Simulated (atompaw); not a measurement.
PBE PAW (atompaw) dataset for Sn, scalar-relativistic all-electron reference.

```
Element                 : Sn
Generator               : atompaw 4.2.0.5
Type                    : PAW
Functional              : PBE
Relativity              : scalar-relativistic
Frozen core             : [Kr]
Valence charge          : 14
Reference configuration : 4d10 5s2 5p1 (charge +1)
Partial waves           : 5s (bound); 5s channel at -0.85 Ry; 5p (bound); 5p channel at 1.95 Ry; 4d (bound); 4d channel at 1.4 Ry
Local potential         : bessel scheme, radius 2.40 bohr
Core correction         : smooth core density matched at 2.50 bohr
Augmentation charge     : besselshape compensation charge, radius 2.15 bohr; PAW radius 2.90 bohr; waves and projectors: bloechl
```

All-electron outer shells of the reference configuration (PBE, scalar-relativistic, ld1.x):

```json
{"shell": "4p", "level (eV)": "-97.69", "outermost node (bohr)": "0.41", "outermost maximum (bohr)": "0.79"}
{"shell": "4d", "level (eV)": "-33.81", "outermost node (bohr)": "0.39", "outermost maximum (bohr)": "0.88"}
{"shell": "5s", "level (eV)": "-17.81", "outermost node (bohr)": "0.98", "outermost maximum (bohr)": "1.99"}
{"shell": "5p", "level (eV)": "-10.25", "outermost node (bohr)": "1.08", "outermost maximum (bohr)": "2.43"}
```

Q: Is a potential produced?

A: No. atompaw 4.2.0.5 stopped with "atompaw: terminating projector 1000": the iteration for the Blöchl projector did not settle.

The atompaw run behind this lasted 1.2 s of wall time on one thread (processor not recorded).
